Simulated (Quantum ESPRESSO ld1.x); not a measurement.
Results of a calculation; reference values are marked as such.
Problem. Species: the berkelium ion Bk2+. Configuration: [Rn] 5f9. Code: ld1.x of Quantum ESPRESSO 7.5. Model: scalar-relativistic Kohn-Sham, LDA (Slater exchange, Perdew-Wang correlation), spin-polarised, spherical densities, point nucleus, Perdew-Zunger self-interaction correction; open shells are filled with parallel spins first. Some entries of the table are withheld. Estimate them.

orbital  occ.  eigenvalue (hartree)  <r^2> (bohr^2)
1s down     1              -4893.32       0.0002235
1s up       1              -4893.32       0.0002235
2s up       1              -934.605        0.003326
2s down     1              -934.604        0.003326
2p up       3              -762.775        0.003065
2p down     3              -762.773        0.003065
3s up       1              -240.981         0.02135
3s down     1              -240.960         0.02135
3p up       3              -193.572         0.02343
3p down     3              -193.549         0.02343
3d up       5              -156.507         0.01956
3d down     5              -156.489         0.01956
4s up       1              -64.0528         0.09748
4s down     1              -64.0366         0.09748
4p up       3              -48.5438          0.1157
4p down     3              -48.5288          0.1157
4d up       5              -34.2642          0.1253
4d down     5              -34.2478          0.1253
4f up       7              -19.6636          0.1201
4f down     7              -19.6410          0.1200
5s up       1              -15.2410          0.4042
5s down     1              -15.1724          0.4030
5p up       3              -10.2817          0.5206
5p down     3              -10.1963          0.5188
5d up       5              -5.42155          0.7116
5d down     5              -5.32259          0.7097
6s up       1              -2.80382           1.968
6s down     1              -2.71167           1.997
6p up       3              -1.61344           3.139
6p down     3              -1.54480           3.235
5f up       7                   (1)           1.775
5f down     2                   (2)           1.895

Solution. 
(1) 5f up eigenvalue (hartree): -0.97562
(2) 5f down eigenvalue (hartree): -0.87481

Cost: the calculation behind this needed 5.1 s on one thread (processor not recorded).
